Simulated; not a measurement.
Stepwise reaction of `C=C(F)[SiH](O)O` with hydrogen, as a gas-phase model of exchange steps in deposition or etching. ΔE in kJ/mol.

Program: an electronic-structure code. Geometries: PBE0-D4/def2-TZVP. ΔE: electronic, gas phase. CCSD(T)/CBS adds triple-zeta CCSD(T) − MP2 to the extrapolated MP2 energy (def2 sets, frozen cores). This one scheme is used for every species. Functionals use def2-TZVPP. B3LYP here is the variant with VWN-RPA as its local correlation; programs differ in this. Each species was taken in one conformer, which may not be the lowest.

```tsv
step	reaction	PBE-D4	B3LYP-D4	ωB97M-V	CCSD(T)/CBS
1	`C=C(F)[SiH](O)O` + H₂ → `C=C(F)[SiH2]O` + H₂O	89.2	95.4	96.6	93.1
2	`C=C(F)[SiH2]O` + H₂ → `C=C(F)[SiH3]` + H₂O	64.9	71.9	72.1	69.0
```

By hand: ΔE of the 2 steps together at CCSD(T)/CBS.

(93.1) + (69.0) = 162.1 kJ/mol, or 81.0 kJ/mol a step.

In ΔE each step is lower than the one before. All are uphill at CCSD(T)/CBS. PBE-D4 differs from CCSD(T)/CBS by -4.1 to -3.9 kJ/mol a step. Isolated molecules leave out the surface, adducts and barriers. Largest T1 diagnostic: 0.013.

Wall-clock times of runs on species here (2 to 11 atoms): PBE-D4/def2-TZVPP single point (5 runs), 0.1 to 4.5 s each; CCSD(T)/def2-TZVPP single point (5 runs), 0.1 s to 7.7 min each. They ran on 2 to 4 threads of various Arm Neoverse processors (where recorded). Some hosts were shared with other jobs. The program was a development build.
